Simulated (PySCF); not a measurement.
These 6 structures share the formula C4H8GeO. Computed with PBE0-D3(BJ)/def2-SVP geometry optimisation, gas phase (PySCF). One conformer each; no zero-point energy, no entropy. No frequencies were run at this level. Point groups hold within 0.08 Å.

Problem. Rank from lowest to highest electronic energy at this level (kcal/mol).
A. `[GeH3:1][O:2][C@H:3]1[CH:4]=[CH:5][CH2:6]1` with Ge1–O2–C3–C4 180°
B. `[CH2:1]=[CH:2]/[CH:3]=[CH:4]\[O:5][GeH3:6]` with C1–C2–C3–C4 180°, C3–C4–O5–Ge6 9°
C. `[CH2:1]=[CH:2][C:3](=[CH2:4])[O:5][GeH3:6]` with C1–C2–C3–C4 180°, C2–C3–O5–Ge6 -179°
D. `[GeH3:1][O:2][C@H:3]1[C@@H:4]2[CH2:5][C@H:6]12` with Ge1–O2–C3–C4 -39°
E. `[CH2:1]=[C:2]1[CH2:3][C@H:4]1[O:5][GeH3:6]` with C3–C4–O5–Ge6 116°
F. `[CH3:1][C:2]#[C:3][GeH2:4][O:5][CH3:6]` with C3–Ge4–O5–C6 -54°

Solution. C (0.0), B (3.5), A (13.2), F (13.5), E (22.0), D (23.9).

As drawn, the lowest has a C=C bond outside aromatic rings, which the highest lacks; the highest has a three-membered ring, which the lowest lacks. Neighbours under 2.5 kcal/mol apart ([GeH3][O][C@H]1C=CC1 and CC#[C][GeH2][O]C; C=C1C[C@H]1[O][GeH3] and [GeH3][O][C@H]1[C@@H]2C[C@@H]21) can change places with a better method, another conformer or zero-point energy.

```json
{"SMILES": "C=CC(=C)[O][GeH3]", "E (Eh)": "-2308.47107", "E rel (kcal/mol)": "0.0", "dipole (D)": "1.27", "point group": "Cs", "A, B, C (MHz)": "5365, 1187, 984.1"}
{"SMILES": "C=C/C=C\\[O][GeH3]", "E (Eh)": "-2308.46557", "E rel (kcal/mol)": "3.5", "dipole (D)": "1.33", "point group": "near Cs", "A, B, C (MHz)": "4299, 1210, 956.5"}
{"SMILES": "[GeH3][O][C@H]1C=CC1", "E (Eh)": "-2308.44996", "E rel (kcal/mol)": "13.2", "dipole (D)": "1.19", "point group": "C1", "A, B, C (MHz)": "8759, 1059, 987.0"}
{"SMILES": "CC#[C][GeH2][O]C", "E (Eh)": "-2308.44957", "E rel (kcal/mol)": "13.5", "dipole (D)": "2.42", "point group": "C1", "A, B, C (MHz)": "4033, 1189, 954.5"}
{"SMILES": "C=C1C[C@H]1[O][GeH3]", "E (Eh)": "-2308.43604", "E rel (kcal/mol)": "22.0", "dipole (D)": "1.07", "point group": "C1", "A, B, C (MHz)": "4697, 1390, 1141"}
{"SMILES": "[GeH3][O][C@H]1[C@@H]2C[C@@H]21", "E (Eh)": "-2308.43298", "E rel (kcal/mol)": "23.9", "dipole (D)": "1.76", "point group": "near Cs", "A, B, C (MHz)": "7804, 1190, 1130"}
```

Problem. How do the relative energies change in single points at PBE0/pcSseg-1 (no added dispersion term) on the same geometries?

Solution. 
| SMILES | PBE0-D3(BJ)/def2-SVP (kcal/mol) | PBE0/pcSseg-1 (kcal/mol) | shift |
| --- | --- | --- | --- |
| C=CC(=C)[O][GeH3] | 0.0 | 0.0 | 0.0 |
| C=C/C=C\[O][GeH3] | 3.5 | 3.8 | +0.3 |
| [GeH3][O][C@H]1C=CC1 | 13.2 | 14.2 | +1.0 |
| CC#[C][GeH2][O]C | 13.5 | 11.3 | -2.2 |
| C=C1C[C@H]1[O][GeH3] | 22.0 | 23.2 | +1.2 |
| [GeH3][O][C@H]1[C@@H]2C[C@@H]21 | 23.9 | 27.0 | +3.1 |

Each column counts from its own lowest isomer. The lowest isomer stays, but the order above it changes; the largest shift is 3.1 kcal/mol.

Problem. As an exercise, what shares would exp(−E/RT) give at 2000 K from these electronic energies alone (no entropy, no degeneracies)?

Solution. RT = 3.974 kcal/mol: C=CC(=C)[O][GeH3] 66.9 %, C=C/C=C\[O][GeH3] 28.1 %, [GeH3][O][C@H]1C=CC1 2.4 %, CC#[C][GeH2][O]C 2.2 %, C=C1C[C@H]1[O][GeH3] 0.3 %, [GeH3][O][C@H]1[C@@H]2C[C@@H]21 0.2 %.

Wall times with 14 atoms in the input: PBE0/pcSseg-1 NMR shielding (6 runs), 16 to 30 s each; PBE0-D3(BJ)/def2-SVP geometry optimisation (6 runs), 60 s to 2.7 min each. They ran on one thread of Arm Neoverse V1 or Arm Neoverse V2 (where recorded). Each time covers all that its run computed. Some hosts were shared with other jobs, which can slow a run.
